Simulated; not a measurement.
Input (wB97X/def2-TZVPD):

Input:
```yaml
crystal:
  periodic: [false, false, false]
  atoms:
    - {symbol: Li, position_ang: [-0.00000000, -0.00000000, -1.30825955]}
    - {symbol: O, position_ang: [0.00000000, 0.00000000, 0.33020357]}
    - {symbol: H, position_ang: [0.00000000, 0.00000000, 1.28315010]}
basis:
  gaussian:
    orbitals: def2-TZVPD
hamiltonian:
  xc: {name: wB97X}
total_charge: -1
magnetization: {spin_polarized: true, initial_magnetization: 1}
```

Output:

```
WARN dft: RAYON_NUM_THREADS=1 ignored (pool sized by the plan → 1); use --threads N
Functional definition: wB97X
integrals: 0.02 GiB planned
400 factors; their error is unknown
integrals: 0.05 GiB planned
173 factors; integrals over basis functions are off by at most 3.0e-5 eV
mean field: 0.23 GiB planned
mean field evaluation 1: about -2268.0658 eV, gradient 1.5e1 eV
mean field evaluation 2: about -2268.1830 eV, gradient 1.8e1 eV
mean field evaluation 4: about -2269.1706 eV, gradient 8.2e-1 eV
mean field evaluation 8: about -2269.2114 eV, gradient 4.7e-2 eV
mean field evaluation 16: about -2269.2150 eV, gradient 4.3e-4 eV
mean field -2269.21497267 eV, -83.3921121165 hartree, gradient 2.9e-5 eV, S^2 0.751027; 3 other end points of the search recorded, 0 dependent functions left out
reference -2269.21498080 eV, -83.3921124152 hartree; 7, 6 occupied and 59, 60 virtual orbitals, 400 factors
Total energy: -2269.21498080 eV, -83.3921124152 hartree
```
